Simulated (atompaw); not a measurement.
# Building the PAW (atompaw) potential for Np (Z = 93) (PBE, scalar-relativistic).

```
Element                 : neptunium (Np)
Generator               : atompaw 4.2.0.5
Type                    : PAW
Functional              : PBE
Relativity              : scalar-relativistic
Frozen core             : [Xe] 4f14 5d10
Valence charge          : 15
Reference configuration : 5f4 6s2 6p6 6d1.5 7s1.5 7p0
Partial waves           : 6s (bound): rc 1.85 bohr; 7s (bound): rc 3.00 bohr; 6p (bound): rc 3.00 bohr; 7p (bound, empty): rc 3.00 bohr; 6d (bound): rc 3.00 bohr; 6d channel at 1.3 Ry: rc 2.90 bohr; 5f (bound): rc 3.00 bohr; 5f channel at 1.65 Ry: rc 1.65 bohr
Local potential         : ultrasoft scheme with l = 4 at 1 Ry, radius 2.25 bohr
Core correction         : smooth core density matched at 2.70 bohr
Augmentation charge     : sinc compensation charge, radius 2.60 bohr; PAW radius 3.00 bohr; waves and projectors: custom polynom2 7 10 vanderbiltortho
```

Poles of the logarithmic derivatives, all-electron (AE) and pseudo (PS). s: poles at -3.6, 2.4 (AE) and -3.6, 1.0, 3.8 (PS) Ry. p: poles at -1.5, 4.2 (AE) and -1.5, 2.6 (PS) Ry. d: poles at 0.9 (AE) and 0.9 (PS) Ry. f: poles at -0.2, 3.9 (AE) and -0.2, 4.4 (PS) Ry. Test radius 3.02 bohr.

- Cutoffs needed: 25 Ry and 50 Ry (the cutoffs (Ry, on a coarse ladder) from which the occupation-weighted sum of valence levels, in a spherical-Bessel basis at the reference potential, stays within 10 and 1 mRy of its value at 400 Ry)
- Ghost test: no extra level below or beside the all-electron valence levels (s, p, d, f tested) (spherical-Bessel basis up to 400 Ry, 20 bohr box)
- Lowest eigenvalue of the overlap operator: 0.32 (s channel)
- Overlap eigenvalues printed by atompaw (projector basis): 0.198, 0.955, 2.02, 3.18, 86.1, 183, 1.69e+04, 3.34e+04
- Share of each valence orbital outside the PAW sphere: 6s 0 %, 7s 77 %, 6p 4 %, 7p 96 %, 6d 50 %, 5f 4 %

Cost: the atompaw run behind this needed 14 s of wall time on one thread (processor not recorded).
